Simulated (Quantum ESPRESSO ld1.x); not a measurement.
Input file for ld1.x (Quantum ESPRESSO 7.5):

```
 &input
    atom='Lr',
    iswitch=1,
    rel=1,
    dft='PBE',
    config='[Rn] 5f13.5 7s2 7p0.5',
    verbosity='high',
    prefix='ld1',
    max_out_wfc=37,
    file_charge='ld1.rho',
 /
```

Command: `OMP_NUM_THREADS=1 ld1.x < ld1.in > ld1.out`

Output (excerpt):

```
     Program LD1 v.7.5 starts

     --------------------------- All-electron run ----------------------------

     scalar relativistic calculation

     atomic number is103.00
     dft =PBE   lsd =0 sic =0 latt =0  beta=0.20 tr2=1.0E-14
     Exchange-correlation= PBE
                           (   1   4   3   4   0   0   0)
     mesh =2155 r(mesh) =  99.21319 a.u. xmin = -8.00 dx = 0.00800
     1 Ry =  13.60569312 eV, c = 137.03599908

     n l     nl                  e(Ry)          e(Ha)          e(eV)
     1 0     1S 1( 2.00)  -11345.530720044   -5672.765360022-154363.8092944
     2 0     2S 1( 2.00)   -2220.611536391   -1110.305768196 -30212.9591095
     2 1     2P 1( 6.00)   -1752.184768957    -876.092384478 -23839.6882612
     3 0     3S 1( 2.00)    -580.670918177    -290.335459088  -7900.4303182
     3 1     3P 1( 6.00)    -454.071579646    -227.035789823  -6177.9585685
     4 0     4S 1( 2.00)    -157.954416448     -78.977208224  -2149.0793176
     4 1     4P 1( 6.00)    -116.896427467     -58.448213733  -1590.4569193
     3 2     3D 1(10.00)    -364.538689551    -182.269344775  -4959.8015415
     5 0     5S 1( 2.00)     -37.686905892     -18.843452946   -512.7564763
     5 1     5P 1( 6.00)     -24.422961846     -12.211480923   -332.2913240
     4 2     4D 1(10.00)     -82.768016070     -41.384008035  -1126.1162270
     6 0     6S 1( 2.00)      -6.106620431      -3.053310216    -83.0848036
     5 2     5D 1(10.00)     -12.559856232      -6.279928116   -170.8855496
     4 3     4F 1(14.00)     -48.930566602     -24.465283301   -665.7342735
     6 1     6P 1( 6.00)      -3.017575237      -1.508787618    -41.0562026
     5 3     5F 1(13.50)      -1.770888811      -0.885444406    -24.0941697
     7 0     7S 1( 2.00)      -0.941012671      -0.470506335    -12.8031296
     7 1     7P 1( 0.50)      -0.496021103      -0.248010552     -6.7487109

     final scf error:  2.5E-15 reached in  31 iterations

     Etot =  -75097.576877 Ry,  -37548.788438 Ha,-1021754.585262 eV

     Ekin =   94102.953685 Ry,   47051.476843 Ha, 1280335.909811 eV
     Encl = -195383.211366 Ry,  -97691.605683 Ha,-2658324.015233 eV
     Eh   =   27347.243768 Ry,   13673.621884 Ha,  372078.206461 eV
     Exc  =   -1164.562963 Ry,    -582.281482 Ha,  -15844.686302 eV
```

Run on one thread of a shared host, so times are rough (Intel(R) Xeon(R) Processor @ 2.60GHz): 0.77 s of CPU time, 0.81 s wall, 31 iterations on 2155 mesh points.
